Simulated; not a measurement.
Reactions of `[F][Zn][Br]`.

Computed with an electronic-structure code on PBE0-D4/def2-TZVP structures; ΔE is electronic, products minus reactants. CCSD(T)/CBS is the MP2 limit (def2-TZVPP, def2-QZVPP) plus CCSD(T) − MP2 in def2-TZVPP, frozen cores. This one scheme is used for every species, atoms too. Functionals use def2-TZVPP. Open shells (•) are unrestricted, without spin–orbit coupling. Spin–orbit coupling would lower the free atoms: a little for F; clearly for Br. For Br outer-core shells are correlated without core-valence functions, so the limit isn't a true one: a few kJ/mol of doubt a bond, and 10 to 20 or more in all where bonds break to atoms. Scalar relativity is left out up to krypton. Each species was taken in one conformer, which may not be the lowest.

| reaction | PBE0-D4 (eV) | CCSD(T)/CBS(def2) (eV) |
| --- | --- | --- |
| `[F][Zn][Br]` + CH₃OH → `C[O][Zn][F]` + HBr | 1.29 | 1.27 |
| `[F][Zn][Br]` + `[OH][AlH2]` → `[OH][AlH][Zn][F]` + HBr | 0.79 | 0.94 |
| `[F][Zn][Br]` + `CNC` → `C[N](C)[Zn][Br]` + H–F | 0.60 | 0.62 |
| `[F][Zn][Br]` + HCl → `[Cl][Zn][Br]` + H–F | -0.72 | -0.69 |
| `[F][Zn][Br]` → Br• + F• + Zn (atom) | 7.00 | 7.29 |
| `[F][Zn][Br]` + NH₃ → `[NH2][Zn][Br]` + H–F | 0.49 | 0.53 |
| `[F][Zn][Br]` + HBr → `[Br][Zn][Br]` + H–F | -0.91 | -0.88 |
| `[F][Zn][Br]` + H₂ → `[ZnH][Br]` + H–F | 0.29 | 0.44 |
| `[F][Zn][Br]` + H₂ → `[F][ZnH]` + HBr | 1.08 | 1.22 |
| `[F][Zn][Br]` + `OB(O)O` → `OB(O)[O][Zn][F]` + HBr | 1.22 | 1.17 |

Largest T1 diagnostic: 0.018, for `[F][ZnH]`.

Wall-clock times of runs on species here (2 to 11 atoms): PBE0-D4/def2-TZVPP single point (19 runs), 0.05 to 9.6 s each on 2 to 4 threads, plus one NVIDIA H100 GPU for one of the runs; PBE0-D4/def2-TZVP vibrational analysis (16 runs), 0.15 s to 6.3 min each on 2 to 4 threads, plus one NVIDIA H100 GPU for one of the runs. They ran on various AMD EPYC and Arm Neoverse processors (where recorded). Some hosts and some GPUs were shared, so the times are rough. The program was a development build.
